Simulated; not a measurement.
C₃H₈AlCl (`C[CH](C)[AlH][Cl]`). Total charge 0; spin multiplicity 1.

```
atom   x (Å)   y (Å)   z (Å)
  C1  -0.271   1.435   0.058
  C2   0.340   0.061  -0.206
  C3   0.880  -0.576   1.075
 Al4  -0.836  -1.168  -1.177
 Cl5  -2.403  -0.385  -2.348
  H6  -0.633   1.910  -0.857
  H7  -1.120   1.369   0.745
  H8   0.461   2.110   0.518
  H9   1.194   0.200  -0.890
 H10   1.343  -1.551   0.896
 H11   0.087  -0.724   1.815
 H12   1.636   0.063   1.546
 H13  -0.678  -2.742  -1.173
```

Problem. List the harmonic frequencies (cm⁻¹, unscaled) at PBE0-D4/def2-TZVP. (Estimate.)

Solution. The calculation gave: 16, 100, 180, 223, 235, 280, 336, 464, 503, 584, 670, 900, 919, 967, 989, 1107, 1186, 1237, 1311, 1396, 1416, 1475, 1491, 1493, 1501, 1938, 2975, 3021, 3024, 3083, 3086, 3102, 3117.

Problem. Is this a minimum?

Solution. Yes, all 33 modes are real.

Problem. Give the ideal-gas thermochemistry at 298.15 K and 1 bar (rigid rotor, harmonic oscillator; point group C1, symmetry number 1).

Solution. Zero-point energy 265.1 kJ/mol; H(298) − E = 288.6 kJ/mol; entropy 376.4 J/(mol·K), of which translation 167.1, rotation 115.9, vibration 93.4; G(298) − E = 176.3 kJ/mol. Modes under 100 cm⁻¹ are hindered rotations or soft bends, so the harmonic entropy is rough.

Problem. Rotational constants (cm⁻¹)?

Solution. 0.1969, 0.0518, 0.04273.

Wall times of runs on this molecule (13 atoms): PBE0-D4/def2-TZVP relaxation, 84 s; PBE0-D4/def2-TZVP vibrational analysis, 3.1 min. They ran on 4 threads (processor not recorded). The program was a development build.
